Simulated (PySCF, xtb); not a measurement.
Ga2(mu-NH2)2(H)4 (Ga2H8N2), SMILES [NH2][GaH2].[NH2][GaH2] (of the two monomers; the molecule is their bridged dimer), neutral, multiplicity 1.

xtb with GFN2-xTB at its own geometry gives an orbital gap of 7.39 eV and a dipole moment of 0.21 D.

Geometry optimised at TPSSh-D3(BJ)/def2-SVP. The isomer is the one that the SMILES or the coordinates give; other isomers of the formula were not compared.

**Question.** What does HF/def2-TZVP (PySCF) give? (Estimate from the structure and the level; the computed values follow.)

**Answer.** gap 13.50 eV (levels -11.07 and 2.43 eV), dipole 0.00 D.
